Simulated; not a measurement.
Reaction (formal exchange of groups at a B–B bond): `BB(C)Cl` + `N=CCF` → `BC(=N)CF` + `CBCl`

Program: an electronic-structure code. Geometries: PBE0-D4/def2-TZVP. ΔE: electronic, gas phase. CBS: MP2 limit from def2 TZ/QZ plus the TZ coupled-cluster correction, frozen cores. Functionals use def2-TZVPP. B3LYP here is the variant with VWN-RPA as its local correlation; programs differ in this. One conformer a species, not always the lowest.

| level | ΔE (kcal/mol) | difference from CCSD(T)/CBS |
| --- | --- | --- |
| LDA (SPW92) | 0.7 | 2.0 |
| PBE-D4 | 0.3 | 1.6 |
| B97M-V | 0.9 | 2.2 |
| PBE0-D4 | 0.1 | 1.4 |
| B3LYP-D4 | -1.1 | 0.2 |
| ωB97M-V | -1.6 | -0.3 |
| PBE | 0.3 | 1.6 |
| BLYP | -1.0 | 0.3 |
| r2SCAN | -0.1 | 1.2 |
| r2SCAN0 | -0.4 | 0.9 |
| BHLYP | -1.5 | -0.2 |
| CCSD(T)/def2-SVP | -3.0 | -1.7 |
| HF/def2-TZVPP | -2.3 | -1.0 |
| CCSD/def2-TZVPP | -1.6 | -0.3 |
| MP2/def2-QZVPP | -2.3 | -1.0 |
| MP2/CBS(def2) | -2.2 | -0.9 |
| CCSD(T)/CBS | -1.3 | 0 |

Largest T1 diagnostic among the species: 0.012.

At CCSD(T), def2-SVP lies −1.7 kcal/mol from the extrapolated value and def2-TZVPP −0.3 kcal/mol. Leaving LDA and LC-ωPBE aside and taking each functional with its dispersion term where it has one, the values, not all of them listed here, spread over 2.6 kcal/mol, from B2PLYP to B97M-V.

CCSD(T)/CBS has its own doubt, a few kJ/mol and more with outer-core shells, so smaller differences from it don't rank the levels.

Wall-clock times of runs on species here (7 to 10 atoms): PBE-D4/def2-TZVPP single point (4 runs), 1.8 to 3.6 s each; LC-wPBE/def2-TZVPP single point (3 runs), 2 to 3.5 s each; MP2/def2-QZVPP single point (4 runs), 9 to 32 s each; PBE0-D4/def2-TZVP vibrational analysis (4 runs), 52 s to 3.1 min each. They ran on 2 threads of Arm Neoverse V1 or Arm Neoverse V2 (where recorded). Some hosts were shared with other jobs. The program was a development build.
